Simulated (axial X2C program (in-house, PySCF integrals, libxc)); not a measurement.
# Spin–orbit effects down a group: molecules with Li (ions), CCSD

Calculated with an in-house relativistic program for diatomic molecules, spin-free (one-electron X2C) or two-component (2c: spin–orbit coupling with atomic mean-field Coulomb and Gaunt terms, which also bring small scalar terms), in Dyall basis sets with cores contracted in-house; open shells are unrestricted.

Basis sets: At dyall-acv3z, Br dyall-acv3z, F dyall-av3z, I dyall-acv3z, Li dyall-av3z. Frozen shells (counts by l): LiF⁻ F 1s, Li 1s, 9 electrons correlated; LiBr⁻ Br 3s2p1d, Li 1s, 9 electrons correlated; LiI⁻ I 4s3p2d, Li 1s, 9 electrons correlated; LiAt⁻ At 5s4p3d1f, Li 1s, 9 electrons correlated. Coupled cluster in natural virtuals with an MP2 remainder. Where the outer core of a metal is frozen, bonds come out longer and ionisation energies lower.

| molecule | spin-free state | Re (Å) | ωe (cm⁻¹) | De (eV) | 2c state | Re 2c (Å) | ωe 2c (cm⁻¹) | De 2c (eV) |
| --- | --- | --- | --- | --- | --- | --- | --- | --- |
| LiF⁻ | M_S = 1/2, Λ = 0 | 1.626 | 780.4 | 2.94 | Ω = 1/2 | 1.626 | 780.2 | 2.94 |
| LiBr⁻ | M_S = 1/2, Λ = 0 | 2.316 | 422.5 | 1.56 | Ω = 1/2 | 2.316 | 422.1 | 1.56 |
| LiI⁻ | M_S = 1/2, Λ = 0 | 2.581 | 352.8 | 1.27 | Ω = 1/2 | 2.583 | 351.3 | 1.26 |
| LiAt⁻ | M_S = 1/2, Λ = 0 | 2.681 | 326.8 | 1.18 | Ω = 1/2 | 2.700 | 315.5 | 1.15 |

Q: Work out the shifts from the spin-free to the two-component result.

A: 

```tsv
molecule	2c state	ΔRe (Å)	Δωe (cm⁻¹)	ΔDe (eV)
LiF⁻	Ω = 1/2	0.000	-0.2	0.00
LiBr⁻	Ω = 1/2	0.000	noise	0.00
LiI⁻	Ω = 1/2	0.002	-1.5	-0.01
LiAt⁻	Ω = 1/2	0.019	-11.3	-0.03
```

Shifts of one unit in the last digit are rounding. Where the truncated virtual spaces of the two runs make Δωe unreliable it is marked noise.

Fragments in 2c: F- + Li, Br- + Li, I- + Li, At- + Li. Each entry is the lowest single determinant of a limited PBE0 search at one distance. De goes to single-determinant-based atoms at the same level (for ions the charge split of lowest energy) and is withheld (n/a) where an atom does not fit its ground term or J level. Main or longest-lived isotopes.

Run times: 8 timed runs behind this (inputs of 2 atoms) took 15 to 41 s of wall time each (median 26 s), on one thread of Arm Neoverse V1 or Intel Xeon 6975P-C (Granite Rapids), where recorded. Some hosts were shared, so the times are rough.
